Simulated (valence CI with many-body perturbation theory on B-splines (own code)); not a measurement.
The numbers below are computed, except where a source is named.
## Ladder of approximations for Pa⁸⁶⁺

Method: valence CI with perturbative core correlation (CI+MBPT): three valence electrons over a frozen Dirac-Fock core [He], radial functions for each j: 11 s, 11 p, 9 d, 7 f, 5 g, 2 h, 1 i, with the one-electron correlation potential Σ1, the two-electron term Σ2, the three-electron term Σ3, Breit, model QED; selected CI, second order for the rest (own B-spline code, finite nucleus).

No measured spectrum was set against this ion. As an estimate, large intervals hold to a few tenths of a per cent, small ones and those within an open d or f shell to about a per cent.

Each rung adds one term. CI alone is the Dirac-Coulomb CI over the frozen core; QED comes last and gives the full result, which names the levels. Energies are above (2s^2 2p1/2) J=1/2 on the same rung, in Ry.

Levels are named by their leading jj configuration (3d3/2^4 stands for four electrons in 3d with j = 3/2), which in mixed levels can hold well under half, so a name can repeat and another be missing. Letters in brackets count levels of one name in rising energy.

```tsv
Level	CI alone	+ Σ1	+ Σ2	+ Σ3	+ Breit	Full
(2s 2p1/2^2) J=1/2	28.9	28.9	28.9	28.9	32.0	29.2
(2s^2 2p3/2) J=3/2	288.1	288.1	288.1	288.1	284.6	284.7
(2s 2p1/2 2p3/2) J=3/2 [a]	308.8	308.8	308.8	308.8	308.1	305.5
(2s 2p1/2 2p3/2) J=5/2	313.6	313.6	313.6	313.6	311.3	308.6
(2s 2p1/2 2p3/2) J=3/2 [b]	320.3	320.3	320.3	320.3	318.9	316.2
(2s 2p1/2 2p3/2) J=1/2	319.6	319.5	319.5	319.5	318.9	316.2
(2p1/2^2 2p3/2) J=3/2	349.6	349.5	349.5	349.5	351.5	346.1
(2s 2p3/2^2) J=5/2	599.1	599.1	599.1	599.1	594.0	591.5
(2s 2p3/2^2) J=1/2	608.4	608.4	608.4	608.4	604.8	602.3
(2s 2p3/2^2) J=3/2	609.4	609.4	609.3	609.3	604.9	602.4
(2p1/2 2p3/2^2) J=3/2	632.7	632.7	632.7	632.7	631.1	625.7
(2p1/2 2p3/2^2) J=5/2	635.7	635.7	635.7	635.7	632.6	627.2
(2p1/2 2p3/2^2) J=1/2	639.7	639.7	639.7	639.7	638.5	633.1
(2p3/2^3) J=3/2	925.0	925.1	925.0	925.0	919.9	914.7
(2s^2 3s) J=1/2	1293.9	1294.0	1294.0	1294.0	1289.5	1290.0
(2s^2 3p1/2) J=1/2	1303.3	1303.4	1303.3	1303.3	1299.7	1299.3
(2s 2p1/2 3s) J=1/2 [a]	1313.7	1313.7	1313.7	1313.7	1311.9	1309.6
(2s 2p1/2 3s) J=3/2	1317.0	1317.0	1317.0	1317.0	1314.4	1312.1
(2s 2p1/2 3s) J=1/2 [b]	1320.0	1320.0	1320.0	1319.9	1317.7	1315.5
```

Question: How does the ionisation energy move along the ladder, and which term matters most?

Answer: CI alone 30864, + Σ1 30865, + Σ2 30864, + Σ3 30864, + Breit 30794, + QED 30788 eV. The largest step is Breit, -71 eV. NIST lists 30800 ± 240 eV (theoretical).

The calculation behind this needed 5.2 min on one thread of AMD EPYC 7R43 (Zen 3). The host was shared with other jobs, which can slow a run.
